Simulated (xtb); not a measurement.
xtb input (GFN-FF):

```bash
xtb mol.xyz --gfnff --opt tight --chrg 0 --uhf 0
```
mol.xyz:
```
4

W     -0.06392434    -0.10995229    -0.08652031
O      1.63317091     0.01788959    -0.38614974
O     -0.27318225    -0.43492179     1.59777763
O     -0.76868855     1.43409090    -0.41131505
```

End of the output:

```
         :::::::::::::::::::::::::::::::::::::::::::::::::::::
         ::                     SUMMARY                     ::
         :::::::::::::::::::::::::::::::::::::::::::::::::::::
         :: total energy              -0.562075730762 Eh    ::
         :: gradient norm              0.000302535371 Eh/a0 ::
         ::.................................................::
         :: bond energy               -0.311457879387 Eh    ::
         :: angle energy               0.000000000000 Eh    ::
         :: torsion energy             0.000000000000 Eh    ::
         :: repulsion energy           0.019331398922 Eh    ::
         :: electrostat energy        -0.268596748502 Eh    ::
         :: dispersion energy         -0.001352501794 Eh    ::
         :: HB energy                  0.000000000000 Eh    ::
         :: XB energy                  0.000000000000 Eh    ::
         :: bonded atm energy          0.000000000000 Eh    ::
         :: external energy            0.000000000000 Eh    ::
         :: add. restraining           0.000000000000 Eh    ::
         :: total charge              -0.000000000000 e     ::
         :::::::::::::::::::::::::::::::::::::::::::::::::::::

           -------------------------------------------------
          |                Property Printout                |
           -------------------------------------------------

molecular dipole:
                 x           y           z       tot (Debye)
 q only:       -0.001      -0.003      -0.002       0.009
           -------------------------------------------------
          |                Geometry Summary                 |
           -------------------------------------------------

      molecular mass/u    :      231.8399923
   center of mass at/Å    :        0.1314644       0.2261237       0.1779344
  moments of inertia/u·Å² :        0.7392215E+02   0.7392215E+02   0.1478441E+03
rotational constants/cm⁻¹ :        0.2280458E+00   0.2280457E+00   0.1140230E+00

 * 3 selected distances

     #   Z          #   Z                                           value/Å
     1  74 W        2   8 O                                       1.7550506
     1  74 W        3   8 O                                       1.7550506 (max)
     1  74 W        4   8 O                                       1.7550505 (min)

 * 1 distinct bonds (by element types)

   Z      Z             #   av. dist./Å        max./Å        min./Å
   8 O   74 W           3     1.7550506     1.7550506     1.7550505

optimized geometry written to: xtbopt.xyz

           -------------------------------------------------
          | TOTAL ENERGY               -0.562075730762 Eh   |
          | GRADIENT NORM               0.000302535371 Eh/α |
           -------------------------------------------------
########################################################################
[WARNING] Runtime exception occurred
-1- gfnff_setup: Could not read topology file.
########################################################################

------------------------------------------------------------------------
------------------------------------------------------------------------
 total:
 SCF:
Note: The following floating-point exceptions are signalling: IEEE_UNDERFLOW_FLAG IEEE_DENORMAL
normal termination of xtb
 ANC optimizer:
```
